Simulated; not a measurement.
Species: the praseodymium ion Pr+. Configuration: [Xe] 4f3 6s1.

Calculated with a radial shooting solver on a logarithmic mesh with Libxc functionals: scalar-relativistic Kohn-Sham, AM05, spin-unpolarised, spherical densities, finite nucleus; Fermi nuclear charge, rms radius 4.8919 fm.

Energy parts (Ry):
part                       energy
total                 -18460.3888
kinetic                19600.5354
electron-nucleus      -44773.8461
Hartree                 7131.1888
exchange-correlation    -418.2669

Orbitals (lengths in bohr, moments of r in powers of bohr; r(max) is where P^2 peaks):
orbital  occ.  eigenvalue (Ry)      <r^2>      <r^4>      <r>   r(max)
1s          2        -3070.663  0.0007906  1.649e-06  0.02411  0.01543
2s          2        -494.4449    0.01255  0.0002704   0.1031  0.08732
2p          6        -442.6343    0.01001  0.0001983  0.09058  0.07030
3s          2        -106.9697    0.08492    0.01090   0.2726   0.2493
3p          6        -90.55769    0.08490    0.01138   0.2707   0.2440
3d         10        -67.47786    0.07222   0.009363   0.2476   0.2004
4s          2        -21.57412     0.4378     0.2792   0.6228   0.5790
4p          6        -16.20933     0.4952     0.3676   0.6598   0.6046
4d         10         -8.53585     0.6149     0.6192   0.7277   0.6357
4f          3         -0.52125      1.918      13.21    1.171   0.6931
5s          2         -3.30091      2.552      9.647    1.506    1.352
5p          6         -2.00825      3.518      19.20    1.761    1.534
5d          0         -0.53741      9.957      184.5    2.895    2.200
6s          1         -0.59044      18.63      515.2    4.075    3.606
6p          0         -0.37797      29.77       1324    5.149    4.542

The highest occupied level is 4f at -7.092 eV. The configuration is held as typed, so some empty levels lie below it. The density falls to 0.001 e/bohr^3 at r = 4.63 bohr. The electron density at the nucleus is 4.323e+05 e/bohr^3 (large components only).

Time and hardware: the run behind this took 0.19 s of wall time on one thread (processor not recorded).
